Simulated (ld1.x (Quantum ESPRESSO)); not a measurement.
Pr (Z = 59): RRKJ pseudisation with PBE, non-relativistic reference atom.

ld1.x (Quantum ESPRESSO) 7.5 was run on this input:

```
&input
   title='Pr', zed=59., rel=0, dft='PBE', iswitch=3,
   config='[Xe] 4f2.5 5d0.5 6s2 6p0',
   nld=4, rlderiv=4.10, eminld=-5.0, emaxld=5.0, deld=0.02
 /
 &inputp
   pseudotype=2, tm=.false., rho0=0.01, lloc=-2, rcloc=1.40,
   nlcc=.true., new_core_ps=.true., rcore=1.35,
   file_pseudopw='Pr.UPF', file_wfcaegen='ae.wfc', file_wfcncgen='nc.wfc', file_beta='beta', file_chi='chi'
 /
4
5S  1  0   2.00   0.00  1.85  1.85  0.0
5P  2  1   6.00   0.00  2.50  2.50  0.0
5D  3  2   0.50   0.00  3.80  3.80  0.0
4F  4  3   2.50   0.00  1.45  1.45  0.0
 &test
   configts(1)='4f2.5 5s2 5p6 5d0.5 6s2 6p0'
 /
```

Command:

```bash
ld1.x < Pr.in > Pr.out
```

Output (shortened: banner, matrices, multipoles, cross overlaps and the repeated all-electron block are left out):

```
Program LD1 v.7.5
     --------------------------- All-electron run ----------------------------

     Pr

     atomic number is 59.00
     dft =PBE   lsd =0 sic =0 latt =0  beta=0.20 tr2=1.0E-14
     Exchange-correlation= PBE
                           (   1   4   3   4   0   0   0)
     mesh =1255 r(mesh) =  99.23220 a.u. xmin = -7.00 dx = 0.01250
     1 Ry =  13.60569312 eV

     n l     nl                  e(Ry)          e(Ha)          e(eV)
     1 0     1S 1( 2.00)     -2917.6869     -1458.8435    -39697.1528
     2 0     2S 1( 2.00)      -455.4609      -227.7305     -6196.8618
     2 1     2P 1( 6.00)      -431.2343      -215.6171     -5867.2413
     3 0     3S 1( 2.00)       -98.2461       -49.1231     -1336.7065
     3 1     3P 1( 6.00)       -87.7207       -43.8604     -1193.5015
     4 0     4S 1( 2.00)       -19.4864        -9.7432      -265.1259
     4 1     4P 1( 6.00)       -15.5281        -7.7641      -211.2708
     3 2     3D 1(10.00)       -68.1209       -34.0604      -926.8315
     5 0     5S 1( 2.00)        -2.7026        -1.3513       -36.7703
     5 1     5P 1( 6.00)        -1.6472        -0.8236       -22.4117
     4 2     4D 1(10.00)        -8.5705        -4.2852      -116.6075
     4 3     4F 1( 2.50)        -0.5004        -0.2502        -6.8087
     5 2     5D 1( 0.50)        -0.2288        -0.1144        -3.1135
     6 0     6S 1( 2.00)        -0.2526        -0.1263        -3.4373
     6 1     6P 1( 0.00)        -0.1036        -0.0518        -1.4096

     final scf error:  5.3E-15 reached in  35 iterations

     Etot =  -17847.174622 Ry,   -8923.587311 Ha, -242823.181024 eV

     Ekin =   17841.382456 Ry,    8920.691228 Ha,  242744.374584 eV
     Encl =  -42274.491352 Ry,  -21137.245676 Ha, -575173.756261 eV
     Eh   =    7002.460318 Ry,    3501.230159 Ha,   95273.326186 eV
     Exc  =    -416.526044 Ry,    -208.263022 Ha,   -5667.125533 eV

     normalization and overlap integrals

     s(1S/1S) =  1.000000  <r> =   0.0257  <r2> =    0.0009  r(max) =   0.0169
     s(2S/2S) =  1.000000  <r> =   0.1101  <r2> =    0.0142  r(max) =   0.0939
     s(2P/2P) =  1.000000  <r> =   0.0935  <r2> =    0.0106  r(max) =   0.0732
     s(3S/3S) =  1.000000  <r> =   0.2874  <r2> =    0.0941  r(max) =   0.2651
     s(3P/3P) =  1.000000  <r> =   0.2772  <r2> =    0.0889  r(max) =   0.2491
     s(4S/4S) =  1.000000  <r> =   0.6535  <r2> =    0.4813  r(max) =   0.6050
     s(4P/4P) =  1.000000  <r> =   0.6726  <r2> =    0.5139  r(max) =   0.6203
     s(3D/3D) =  1.000000  <r> =   0.2482  <r2> =    0.0724  r(max) =   0.2014
     s(5S/5S) =  1.000000  <r> =   1.5736  <r2> =    2.7816  r(max) =   1.4155
     s(5P/5P) =  1.000000  <r> =   1.7739  <r2> =    3.5684  r(max) =   1.5449
     s(4D/4D) =  1.000000  <r> =   0.7233  <r2> =    0.6063  r(max) =   0.6360
     s(4F/4F) =  1.000000  <r> =   1.0289  <r2> =    1.4006  r(max) =   0.6686
     s(5D/5D) =  1.000000  <r> =   2.9379  <r2> =   10.5013  r(max) =   2.1116
     s(6S/6S) =  1.000000  <r> =   4.5981  <r2> =   23.9106  r(max) =   3.9947
     s(6P/6P) =  1.000000  <r> =   5.9983  <r2> =   41.1323  r(max) =   5.0026

     ------------------------ End of All-electron run ------------------------

     --------------------- Generating NC pseudopotential ---------------------

      Generating local potential from pseudized AE potential:
      Matching radius rcloc =   1.4000
      Enforcing V''(0)=0 (lloc=-2)

      Local pseudo, rcloc= 1.415 Estimated cut-off energy=    15.47 Ry

      Computing core charge for nlcc:

       r > 1.36 : true rho core
      Core charge pseudized with two Bessel functions
      Integrated core pseudo-charge :  12.43

      Wfc   5S  rcut= 1.864  Estimated cut-off energy=       14.49 Ry
      Using 4 Bessel functions for this wfc, rho(0) = 0.010
      This function has    0 nodes for 0 < r <    1.864

      Wfc   5P  rcut= 2.515  Estimated cut-off energy=       28.89 Ry
      This function has    0 nodes for 0 < r <    2.515

      Wfc   5D  rcut= 3.848  Estimated cut-off energy=       15.88 Ry
      This function has    0 nodes for 0 < r <    3.848

      Wfc   4F  rcut= 1.451  Estimated cut-off energy=      140.89 Ry
      This function has    0 nodes for 0 < r <    1.451

     ------------------- End of pseudopotential generation -------------------

     Computing logarithmic derivative in   4.12156
     Message from routine compute phi:
     negative determinant

      ld=  -0.180929 f2ae  0.062892 faenor  0.605039
     Computing logarithmic derivative in   4.12156
     Computing the partial wave expansion
     R is outside the sphere for l=    0 j= 0.00
     R is outside the sphere for l=    1 j= 0.00
     R is outside the sphere for l=    2 j= 0.00
     R is outside the sphere for l=    3 j= 0.00

     ---------------------- Testing the pseudopotential ----------------------

     Pr

     atomic number is 59.00   valence charge is 13.00
     dft =PBE   lsd =0 sic =0 latt =0  beta=0.20 tr2=1.0E-14
     mesh =1255 r(mesh) =  99.23220 xmin = -7.00 dx = 0.01250

     n l     nl             e AE (Ry)        e PS (Ry)    De AE-PS (Ry)
     4 3     4F   1( 2.50)       -0.50043       -0.50043        0.00000
     1 0     5S   1( 2.00)       -2.70257       -2.70257        0.00000
     2 1     5P   1( 6.00)       -1.64723       -1.64723        0.00000
     3 2     5D   1( 0.50)       -0.22884       -0.22884        0.00000
     2 0     6S   1( 2.00)       -0.25263       -0.27457        0.02194  !
     3 1     6P   1( 0.00)       -0.10361       -0.10640        0.00279

     eps = 2.4E-16  iter =  3

     Etot =  -17847.174622 Ry,   -8923.587311 Ha, -242823.181024 eV
     Etotps =  -116.183426 Ry,     -58.091713 Ha,   -1580.756041 eV

     Ekin =      62.567641 Ry,      31.283820 Ha,     851.276116 eV
     Encl =    -209.777895 Ry,    -104.888947 Ha,   -2854.173661 eV
     Ehrt =      79.914152 Ry,      39.957076 Ha,    1087.287427 eV
     Ecxc =     -36.990381 Ry,     -18.495190 Ha,    -503.279768 eV
     (Ecc =     -21.404997 Ry,     -10.702498 Ha,    -291.229816 eV)
     Epseu=     -11.896943 Ry,      -5.948471 Ha,    -161.866155 eV

     ---------------------- End of pseudopotential test ----------------------
```

The potential misses its own reference levels by up to 0.3 eV. ld1.x takes every shell without a wave as core, so the model core holds the 6s electrons as well and exchange and correlation see them twice. This cancels in the reference configuration, but the file is broken for other ones, and its errors say nothing about a proper core correction.

Generation and configuration tests took about 2.1 s on one core of a shared server CPU.

Transferability test of the new file with ld1.x, input:

```
&input
   title='Pr', zed=59., rel=0, dft='PBE', iswitch=2,
   config='[Xe] 4f2.5 5d0.5 6s2 6p0'
 /
 &test
   file_pseudo='Pr.UPF', nconf=8,
   configts(1)='4f2.5 5s2 5p6 5d0.5 6s2 6p0',
   configts(2)='4f3 5s2 5p6 5d0 6s2 6p0',
   configts(3)='4f3 5s2 5p6 5d0 6s1 6p0',
   configts(4)='4f3 5s2 5p6 5d0 6s0 6p0',
   configts(5)='4f1 5s2 5p6 5d0 6s0 6p0',
   configts(6)='4f4 5s2 5p6 5d0 6s0 6p0',
   configts(7)='4f3 5s2 5p6 5d0 6s0 6p2',
   configts(8)='4f2 5s2 5p6 5d0 6s2 6p0'
 /
```

```bash
ld1.x < Pr.test.in > Pr.test.out
```

Pseudopotential blocks of its output, shortened (energy terms left out; the distinct warnings before each block abridged to one line each):

```
     ---------------------- Testing the pseudopotential ----------------------

     n l     nl             e AE (Ry)        e PS (Ry)    De AE-PS (Ry)
     4 3     4F   1( 2.50)       -0.50043       -0.50043        0.00000
     1 0     5S   1( 2.00)       -2.70257       -2.70257        0.00000
     2 1     5P   1( 6.00)       -1.64723       -1.64723        0.00000
     3 2     5D   1( 0.50)       -0.22884       -0.22884        0.00000
     2 0     6S   1( 2.00)       -0.25263       -0.27457        0.02194  !
     3 1     6P   1( 0.00)       -0.10361       -0.10640        0.00279

     eps = 7.7E-15  iter = 25

     Etot =  -17847.174623 Ry,   -8923.587311 Ha, -242823.181027 eV
     Etotps =  -116.183427 Ry,     -58.091714 Ha,   -1580.756058 eV

     ---------------------- End of pseudopotential test ----------------------

          ---------------------- Testing the pseudopotential ----------------------

     n l     nl             e AE (Ry)        e PS (Ry)    De AE-PS (Ry)
     4 3     4F   1( 3.00)       -0.29459       -0.32727        0.03268  !
     1 0     5S   1( 2.00)       -2.58685       -2.60446        0.01762  !
     2 1     5P   1( 6.00)       -1.55107       -1.56411        0.01304  !
     3 2     5D   1( 0.00)       -0.18798       -0.20167        0.01369  !
     2 0     6S   1( 2.00)       -0.24080       -0.26041        0.01961  !
     3 1     6P   1( 0.00)       -0.09983       -0.10433        0.00450

     eps = 3.8E-15  iter = 20

     Etot =  -17847.268305 Ry,   -8923.634152 Ha, -242824.455638 eV
     Etotps =  -116.282612 Ry,     -58.141306 Ha,   -1582.105537 eV
     dEtot_ae =      -0.093682 Ry
     dEtot_ps =      -0.099185 Ry,   Delta E=       0.005503 Ry

     ---------------------- End of pseudopotential test ----------------------

          ---------------------- Testing the pseudopotential ----------------------

     n l     nl             e AE (Ry)        e PS (Ry)    De AE-PS (Ry)
     4 3     4F   1( 3.00)       -0.71395       -0.77588        0.06193  !
     1 0     5S   1( 2.00)       -3.00706       -3.04986        0.04280  !
     2 1     5P   1( 6.00)       -1.96954       -2.00686        0.03732  !
     3 2     5D   1( 0.00)       -0.57420       -0.61212        0.03792  !
     2 0     6S   1( 1.00)       -0.56487       -0.62163        0.05675  !
     3 1     6P   1( 0.00)       -0.38350       -0.42219        0.03869  !

     eps = 7.9E-15  iter = 15

     Etot =  -17846.868693 Ry,   -8923.434346 Ha, -242819.018639 eV
     Etotps =  -115.846065 Ry,     -57.923032 Ha,   -1576.166009 eV
     dEtot_ae =       0.305930 Ry
     dEtot_ps =       0.337362 Ry,   Delta E=      -0.031432 Ry

     ---------------------- End of pseudopotential test ----------------------

          ---------------------- Testing the pseudopotential ----------------------

     n l     nl             e AE (Ry)        e PS (Ry)    De AE-PS (Ry)
     4 3     4F   1( 3.00)       -1.20666       -1.31286        0.10620  !
     1 0     5S   1( 2.00)       -3.49967       -3.57457        0.07490  !
     2 1     5P   1( 6.00)       -2.45769       -2.52583        0.06814  !
     3 2     5D   1( 0.00)       -1.01987       -1.08626        0.06639  !
     2 0     6S   1( 0.00)       -0.91809       -1.03169        0.11360  !
     3 1     6P   1( 0.00)       -0.68631       -0.78827        0.10196  !

     eps = 2.0E-15  iter = 18

     Etot =  -17846.125706 Ry,   -8923.062853 Ha, -242808.909790 eV
     Etotps =  -115.023353 Ry,     -57.511677 Ha,   -1564.972448 eV
     dEtot_ae =       1.048917 Ry
     dEtot_ps =       1.160074 Ry,   Delta E=      -0.111157 Ry

     ---------------------- End of pseudopotential test ----------------------

          Warning: n=2, l=0 expected 1 nodes, found 2
     ---------------------- Testing the pseudopotential ----------------------

     n l     nl             e AE (Ry)        e PS (Ry)    De AE-PS (Ry)
     4 3     4F   1( 1.00)       -3.87595       -3.84033       -0.03562  !
     1 0     5S   1( 2.00)       -5.62541       -5.66817        0.04275  !
     2 1     5P   1( 6.00)       -4.46443       -4.52668        0.06226  !
     3 2     5D   1( 0.00)       -2.69316       -2.68127       -0.01189  !
     2 0     6S   1( 0.00)       -2.11884       -2.11884        0.00000
     3 1     6P   1( 0.00)       -1.76635       -1.93965        0.17330  !

     eps = 6.9E-15  iter = 22

     Etot =  -17841.169132 Ry,   -8920.584566 Ha, -242741.472159 eV
     Etotps =  -109.947384 Ry,     -54.973692 Ha,   -1495.910360 eV
     dEtot_ae =       6.005491 Ry
     dEtot_ps =       6.236044 Ry,   Delta E=      -0.230553 Ry

     ---------------------- End of pseudopotential test ----------------------

          ---------------------- Testing the pseudopotential ----------------------

     n l     nl             e AE (Ry)        e PS (Ry)    De AE-PS (Ry)
     4 3     4F   1( 4.00)       -0.25434       -0.33203        0.07769  !
     1 0     5S   1( 2.00)       -2.65771       -2.71194        0.05423  !
     2 1     5P   1( 6.00)       -1.65936       -1.70476        0.04540  !
     3 2     5D   1( 0.00)       -0.39151       -0.44901        0.05750  !
     2 0     6S   1( 0.00)       -0.45914       -0.52273        0.06360  !
     3 1     6P   1( 0.00)       -0.30254       -0.36023        0.05769  !

     eps = 6.2E-15  iter = 16

     Etot =  -17846.821406 Ry,   -8923.410703 Ha, -242818.375277 eV
     Etotps =  -115.817091 Ry,     -57.908545 Ha,   -1575.771796 eV
     dEtot_ae =       0.353216 Ry
     dEtot_ps =       0.366337 Ry,   Delta E=      -0.013120 Ry

     ---------------------- End of pseudopotential test ----------------------

          ---------------------- Testing the pseudopotential ----------------------

     n l     nl             e AE (Ry)        e PS (Ry)    De AE-PS (Ry)
     4 3     4F   1( 3.00)       -0.44051       -0.50063        0.06013  !
     1 0     5S   1( 2.00)       -2.73480       -2.76796        0.03316  !
     2 1     5P   1( 6.00)       -1.69629       -1.72316        0.02687  !
     3 2     5D   1( 0.00)       -0.30010       -0.32279        0.02269  !
     2 0     6S   1( 0.00)       -0.31265       -0.34304        0.03040  !
     3 1     6P   1( 2.00)       -0.16118       -0.16523        0.00405

     eps = 7.3E-15  iter = 20

     Etot =  -17846.975861 Ry,   -8923.487931 Ha, -242820.476743 eV
     Etotps =  -115.948686 Ry,     -57.974343 Ha,   -1577.562236 eV
     dEtot_ae =       0.198761 Ry
     dEtot_ps =       0.234742 Ry,   Delta E=      -0.035980 Ry

     ---------------------- End of pseudopotential test ----------------------

          ---------------------- Testing the pseudopotential ----------------------

     n l     nl             e AE (Ry)        e PS (Ry)    De AE-PS (Ry)
     4 3     4F   1( 2.00)       -1.35287       -1.21730       -0.13558  !
     1 0     5S   1( 2.00)       -3.43384       -3.36750       -0.06633  !
     2 1     5P   1( 6.00)       -2.34469       -2.29009       -0.05460  !
     3 2     5D   1( 0.00)       -0.80286       -0.76484       -0.03802  !
     2 0     6S   1( 2.00)       -0.67688       -0.72269        0.04581  !
     3 1     6P   1( 0.00)       -0.46297       -0.47184        0.00887  !

     eps = 1.7E-15  iter = 15

     Etot =  -17846.467157 Ry,   -8923.233578 Ha, -242813.555465 eV
     Etotps =  -115.512598 Ry,     -57.756299 Ha,   -1571.628963 eV
     dEtot_ae =       0.707466 Ry
     dEtot_ps =       0.670829 Ry,   Delta E=       0.036637 Ry

     ---------------------- End of pseudopotential test ----------------------
```
